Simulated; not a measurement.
The nuclear charge of the mendelevium ion Md+ is varied continuously with 100 electrons held in [Rn] 5f13 7s1. All-electron calculation, scalar-relativistic Kohn-Sham, PBE, spin-polarised, spherical densities, point nucleus; open shells are filled with parallel spins first (spin-orbit coupling, left out, can overturn this in heavy ions). Program: a radial shooting solver on a logarithmic mesh with Libxc functionals. By the Hellmann-Feynman theorem dE/dZ = E(electron-nucleus)/Z, the electronic potential at the nucleus. The scalar-relativistic energy here is not variational (the density holds large components alone), so the two differ by a part that grows with Z.

Z,E (hartree),E(electron-nucleus)/Z (hartree),HOMO,e(HOMO) (eV),<r> HOMO (bohr)
100.6,-35283.6151,-906.618,5f,-6.694,1.122
100.8,-35468.3407,-909.977,7s,-8.525,3.542
101,-35653.7683,-913.346,7s,-10.032,3.431
101.2,-35839.9000,-916.725,7s,-11.604,3.330
101.4,-36026.7383,-920.115,7s,-13.235,3.240
101.6,-36214.2858,-923.517,7s,-14.924,3.157
101.8,-36402.5450,-926.929,7s,-16.666,3.082
102,-36591.5186,-930.354,7s,-18.461,3.012

The central difference of E at Z = 101 is -928.898 hartree, to compare with the third column; the second derivative is -17.6 hartree.

Time and hardware: 8 timed runs behind this needed 0.53 to 0.55 s of wall time each (median 0.54 s), on one thread (processor not recorded).
